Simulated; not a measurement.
# C4H2F2Hf: where a starting geometry ends

The starting geometry of this gas-phase triplet was optimised with GFN2-xTB.

```xyz
9

C     0.1719   -2.0043   -1.0717
C    -0.2675   -1.0420   -0.4832
C     0.6755    1.1213    0.1280
C     1.7517    1.6490   -0.0401
F    -1.7968    0.1867    2.3809
F    -2.7742    1.3568   -0.2116
Hf   -1.3693    0.5006    0.6170
H     0.4673   -2.8896   -1.5683
H     2.6605    2.1790   -0.1427
```

Where would you expect an optimisation with PBE0-D4/def2-SVP to take it?

A new bond forms, giving a structure given below by its coordinates. Contacts that close: C2–C3 (2.44 → 1.67 Å).

The energy falls by 1.05 eV over 14 steps:

```json
{"step": "1", "E − E(last) (eV)": "1.053"}
{"step": "2", "E − E(last) (eV)": "0.446"}
{"step": "4", "E − E(last) (eV)": "0.056"}
{"step": "5", "E − E(last) (eV)": "0.017"}
{"step": "7", "E − E(last) (eV)": "0.004"}
{"step": "8", "E − E(last) (eV)": "0.001"}
{"step": "10", "E − E(last) (eV)": "0.001"}
{"step": "11", "E − E(last) (eV)": "0.000"}
{"step": "13", "E − E(last) (eV)": "0.000"}
{"step": "14", "E − E(last) (eV)": "0.000"}
```

Final geometry (Å):

```xyz
9

C     0.4316   -1.6098   -0.9945
C    -0.1561   -0.6877   -0.3635
C     0.4876    0.7948    0.0553
C     1.6541    1.2055   -0.1987
F    -1.8707    0.1648    2.5825
F    -2.9478    1.4446   -0.2923
Hf   -1.5883    0.5652    0.7309
H     0.8754   -2.4336   -1.5275
H     2.6334    1.6135   -0.3838
```

No frequencies were run, so the end isn't proven a minimum. Open shells are spin-unrestricted. The triplet needn't be the ground state. Atoms past krypton carry core potentials, without spin–orbit terms. Run with an electronic-structure code, 2.4 min on 2 threads of Arm Neoverse V2, on a shared host.
